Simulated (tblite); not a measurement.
Compound: C5H14PSi (charge +1).
SMILES with atom numbers: `[CH2:1]=[CH:2][CH2:3][P@@H+:4]([CH3:5])[CH2:6][SiH3:7]` (hydrogens: H8, H9 on C1; H10 on C2; H11, H12 on C3; H13 on P4; H14, H15, H16 on C5; H17, H18 on C6; H19, H20, H21 on Si7)

Structure used (GFN2-xTB), in Å, numbered top down from 1:
```
atom  x, y, z in Å
C1     3.3076   -0.2165    0.0193
C2     2.1745   -0.3086    0.6893
C3     0.8948   -0.8351    0.1000
P4    -0.3351    0.5012    0.0320
C5     0.2915    1.8497   -0.9933
C6    -1.9523   -0.0665   -0.4950
Si7   -2.8967   -1.1498    0.8234
H8     4.2067    0.1496    0.4825
H9     3.3902   -0.5206   -1.0112
H10    2.1201   -0.0140    1.7289
H11    0.4869   -1.6446    0.7133
H12    1.0525   -1.2088   -0.9171
H13   -0.4335    1.0099    1.3131
H14    0.3257    1.5278   -2.0357
H15   -0.3654    2.7156   -0.9086
H16    1.2968    2.1204   -0.6683
H17   -1.8125   -0.6231   -1.4242
H18   -2.5443    0.8189   -0.7337
H19   -4.2035   -1.4016    0.2372
H20   -2.0919   -2.3568    1.0127
H21   -2.9212   -0.3302    2.0350
```

Level: GFN2-xTB in tblite, geometry and Hessian alike; calculated harmonic values, unscaled, isolated species. This tight-binding method is rough: wavenumbers can miss measured ones by several per cent, in bad cases by 10 to 20. Modes of hydrogen on phosphorus and silicon can be 10 to 20 % off. One conformer, not necessarily the lowest.

Harmonic wavenumbers (cm⁻¹): 27.4, 48.0, 56.9, 102.5, 122.1, 154.8, 160.7, 210.9, 252.2, 274.5, 407.4, 499.5, 519.2, 588.8, 643.2, 667.3, 708.9, 726.3, 734.8, 753.3, 776.1, 792.8, 821.3, 829.2, 867.1, 886.9, 917.1, 935.2, 941.2, 1012.5, 1023.9, 1038.2, 1115.4, 1137.7, 1182.5, 1279.6, 1313.7, 1379.7, 1390.3, 1391.2, 1395.5, 1402.1, 1702.6, 2283.0, 2286.9, 2366.0, 2393.9, 2934.2, 2936.2, 2955.4, 2963.5, 2983.4, 2992.1, 2997.9, 3061.8, 3108.5, 3147.2.

A = 3084, B = 852.0, C = 713.2 MHz; mass 133.060 u (most abundant isotopes); point group C1, symmetry number 1.

Q: Zero-point energy?

A: ½Σν̃ = 36300 cm⁻¹ = 103.79 kcal/mol.

Q: Entropy at 298.15 K, 1 bar (ideal gas, RRHO, classical rotation)?

A: Translation 40.60, rotation 29.53, vibration 38.97: S = 109.1 cal/(mol K).

Q: And Cp and H(298.15 K) − H(0)?

A: Cp = 44.44 cal/(mol K), of which vibrations give 36.49 (their classical limit is 57 R = 113.3); H(298.15 K) − H(0) = 8.06 kcal/mol without the zero-point energy, 5.69 from vibrations.

Q: Which modes carry the vibrational entropy at 298.15 K?

A: 27.4 cm⁻¹: 6.01; 48.0 cm⁻¹: 4.90; 56.9 cm⁻¹: 4.56; 102.5 cm⁻¹: 3.41; 122.1 cm⁻¹: 3.07; 154.8 cm⁻¹: 2.61 cal/(mol K); the other 51 give 14.41 together.

Q: Blend soft modes into free rotors: weight 1/[1 + (100 cm⁻¹/ν̃)⁴] for the oscillator and the rest for a rotor with moment μB/(μ + B), μ = h/(8π²ν), B = 10⁻⁴⁴ kg m². What vibrational entropy results?

A: 34.39 cal/(mol K) in place of 38.97, which changes −T·S at 298.15 K by +1.36 kcal/mol.

Hindered rotation and anharmonicity are outside this model. Other conformers, if any are populated, would add a mixing term that is left out. The structure is chiral; the term R ln 2 for an equal mix with its mirror image is left out.

The GFN2-xTB harmonic vibrations run behind this (21 atoms in its input) took 1.5 s of wall time on one thread of Arm Neoverse N1, with a peak memory of 0.18 GiB. The host was shared with other jobs.
